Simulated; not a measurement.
PBE against PBE0 for [C2H5Si]+. Each level is taken at its own relaxed geometries (where no basis is named, def2-TZVP; DFT functionals carry a dispersion term only where D3 is named).

The structure compared is the lowest at PBE0 among those that both levels reach and that pass the checks made (modes over 15 cm⁻¹, clear bonding, no singlet with degenerate open orbitals and, where defined, T1 under 0.022 for singlets or 0.03 for open shells and <S²> within 0.1 of the pure value). Its geometry at PBE0:

```xyz
8

C      1.8567    -0.0529     0.2765
Si     0.2876    -0.2829    -0.2968
C     -1.4993     0.0780    -0.1801
H      2.3297    -0.8322     0.8756
H      2.5426     0.5903    -0.2763
H     -1.6204     1.1636    -0.2838
H     -2.0713    -0.4520    -0.9418
H     -1.8256    -0.2118     0.8268
```
Charge +1, spin multiplicity 1.

```json
[
 {"quantity": "triplet above singlet (kcal/mol)", "PBE": "12.8", "B3LYP (VWN5)": "10.1", "PBE0": "7.6", "PBE − PBE0": "+5.2"},
 {"quantity": "mean C–H bond of the singlet (Å)", "PBE": "1.101", "B3LYP (VWN5)": "1.092", "PBE0": "1.093", "PBE − PBE0": "+0.008"},
 {"quantity": "shortest C–Si bond of the singlet (Å)", "PBE": "1.710", "B3LYP (VWN5)": "1.704", "PBE0": "1.686", "PBE − PBE0": "+0.024"},
 {"quantity": "longest C–Si bond of the singlet (Å)", "PBE": "1.842", "B3LYP (VWN5)": "1.842", "PBE0": "1.827", "PBE − PBE0": "+0.016"},
 {"quantity": "highest mode of the singlet (cm⁻¹)", "PBE": "3104", "B3LYP (VWN5)": "3170", "PBE0": "3204", "PBE − PBE0": "-100"},
 {"quantity": "harmonic zero-point energy of the singlet (kcal/mol)", "PBE": "36.07", "B3LYP (VWN5)": "37.12", "PBE0": "37.14", "PBE − PBE0": "-1.06"}
]
```

Energy differences are electronic, without zero-point terms. Open shells are unrestricted. Singlets are unrestricted at PBE, B3LYP (VWN5), PBE0. Only some starts were tried; other isomers or loose complexes may lie lower. Modes are matched by rank, not by symmetry. The multiplicity alone is fixed; the levels may sit in different spatial states. 

PBE0 is itself an approximate functional, so these are differences between two approximations. Differences are taken before rounding.
Like structures have the same bonds, angles within 12° and torsions within 30°; open shells and d-metal species must also agree within 0.045 Å and 12 % in the top mode, and such a diatomic may not be both longer by over 0.015 Å and stiffer by over 3 % at one level, to screen out the grossest mismatches of electronic state.
Bonds are judged by distance (1.2 times the sum of covalent radii, 1.32 for bridging hydrogen, 1.5 where pieces are held stiffly; atoms across a flat four-ring of two O, N, S or halogen bridges, and doubly bridged s-block atoms, are not joined).
